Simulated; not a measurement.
Values are calculated unless marked as measured or tabulated.
All-electron atom: Cm+ in [Rn] 5f7 7s2. Level of theory: Dirac Kohn-Sham, BLYP, spin-unpolarised, spherical densities, point nucleus; open shells fill j = l - 1/2 first (a radial shooting solver on a logarithmic mesh with Libxc functionals).

Normalised radial functions P(r) = r R(r) (large component), r in bohr:

| r | 5d5/2 | 6p3/2 | 5f5/2 |
|---|---|---|---|
| 0.001583 | 0.0001 | 0.0033 | 0.0000 |
| 0.002559 | 0.0003 | 0.0076 | 0.0000 |
| 0.004102 | 0.0010 | 0.0171 | 0.0000 |
| 0.006576 | 0.0037 | 0.0365 | 0.0000 |
| 0.01054 | 0.0131 | 0.0721 | 0.0002 |
| 0.01704 | 0.0434 | 0.1250 | 0.0013 |
| 0.02732 | 0.1248 | 0.1658 | 0.0060 |
| 0.04379 | 0.2951 | 0.1152 | 0.0261 |
| 0.07077 | 0.4975 | -0.0915 | 0.0965 |
| 0.1135 | 0.3767 | -0.2238 | 0.2650 |
| 0.1819 | -0.3446 | 0.0934 | 0.4749 |
| 0.2916 | -0.6830 | 0.2860 | 0.3820 |
| 0.4713 | 0.4767 | -0.3308 | -0.2818 |
| 0.7556 | 1.2955 | -0.2231 | -0.9150 |
| 1.211 | 0.6593 | 0.7269 | -0.8641 |
| 1.958 | 0.0975 | 0.7643 | -0.4402 |
| 3.138 | 0.0034 | 0.2434 | -0.1360 |
| 5.032 | 0.0000 | 0.0228 | -0.0219 |
| 8.067 | 0.0000 | 0.0004 | -0.0012 |

5d5/2: eigenvalue -122.96 eV, 2 radial nodes at r = 0.150, 0.404 bohr, <r> = 0.818 bohr, 90 % of the charge inside 1.19 bohr. 6p3/2: eigenvalue -30.446 eV, 4 radial nodes at r = 0.0591, 0.165, 0.377, 0.845 bohr, <r> = 1.75 bohr, 90 % of the charge inside 2.53 bohr. 5f5/2: eigenvalue -14.573 eV, 1 radial node at r = 0.398 bohr, <r> = 1.21 bohr, 90 % of the charge inside 1.94 bohr.

Time and hardware: the calculation behind this took 0.25 s of wall time on one thread (processor not recorded).
